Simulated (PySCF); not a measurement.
Br5Ta, singlet, at a GFN2-xTB geometry (such geometries of metal compounds can be far from the true shape) (core potentials on Ta).

PySCF was given this input:
```python
from pyscf import gto, scf, dft

mol = gto.Mole()
mol.atom = '''
    Ta    0.00000000   -0.00000000   -0.00000000
    Br    1.78704776   -0.53182548    1.65658392
    Br   -1.78704776    0.53182548   -1.65658392
    Br    0.39949479    2.38404800    0.33441180
    Br    1.23333407   -1.21431136   -1.72030440
    Br   -1.63282886   -1.16973665    1.38589260
'''
mol.basis = 'def2-svp'
mol.ecp = {'Ta': 'def2-svp'}
mol.verbose = 4
mol.build()

mf = dft.RKS(mol)
mf.xc = 'lda,vwn'
mf.kernel()
```

Task: What is the computed nuclear repulsion energy (SVWN5/def2-SVP (PySCF))?

Result: 2193.7819 Eh

Task: Give the HOMO energy at the level SVWN5/def2-SVP.

Result: -7.18 eV

Task: Estimate the HOMO-LUMO gap that SVWN5/def2-SVP returns for this input.

Result: 2.58 eV
